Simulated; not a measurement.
Start from `C[NH][Zr]([NH]C)([NH]C)[NH]C` and change one element to get `C[NH][Ti]([NH]C)([NH]C)[NH]C`.

PBE0-D4/def2-TZVP geometries, multiplicity 1. Each molecule was computed in one conformer, which needn't be the lowest.

Elements past krypton have def2 core potentials. Scalar relativity is left out up to krypton.

```tsv
property	`C[NH][Zr]([NH]C)([NH]C)[NH]C`
LUMO energy (PBE/def2-TZVPP) / eV	-0.74
HOMO energy (PBE/def2-TZVPP) / eV	-4.76
HOMO–LUMO gap (PBE0/def2-TZVPP) / eV	6.08
LUMO energy (ωB97M-V/def2-TZVPP) / eV	1.06
HOMO energy (B3LYP/def2-TZVPP) / eV	-5.83
HOMO–LUMO gap (B3LYP/def2-TZVPP) / eV	5.62
```

(1) What does the change do to each property? (An estimate is asked.)

Answers

(1) The program gave:
| property | `C[NH][Ti]([NH]C)([NH]C)[NH]C` | shift |
| --- | --- | --- |
| LUMO energy (PBE/def2-TZVPP) / eV | -1.31 | -0.57 |
| HOMO energy (PBE/def2-TZVPP) / eV | -4.85 | -0.09 |
| HOMO–LUMO gap (PBE0/def2-TZVPP) / eV | 5.80 | -0.28 |
| LUMO energy (ωB97M-V/def2-TZVPP) / eV | 1.30 | 0.24 |
| HOMO energy (B3LYP/def2-TZVPP) / eV | -5.93 | -0.10 |
| HOMO–LUMO gap (B3LYP/def2-TZVPP) / eV | 5.32 | -0.30 |

With PBE0 the HOMO falls by 0.10 eV and the LUMO falls by 0.38 eV, so the gap narrows by about 0.28 eV. PBE moves the HOMO by -0.09 eV and ωB97M-V by -0.10 eV.

B3LYP here is the variant with VWN-RPA as its local correlation; programs differ in this.

Positive LUMOs are unbound, so they and the gaps depend on the basis.

Wall times of runs on species here (25 atoms): PBE0-D4/def2-TZVPP single point (2 runs), 2.2 to 13 s each; B97M-V/def2-TZVPP single point (2 runs), 4 to 12 s each; wB97M-V/def2-TZVPP single point (2 runs), 6 to 15 s each; PBE0-D4/def2-TZVP relaxation (2 runs), 13 to 64 s each. They ran on one NVIDIA H100 GPU, with 4 threads of AMD EPYC 7R13. The hosts and some GPUs were shared, so the times are rough. The program was a development build.
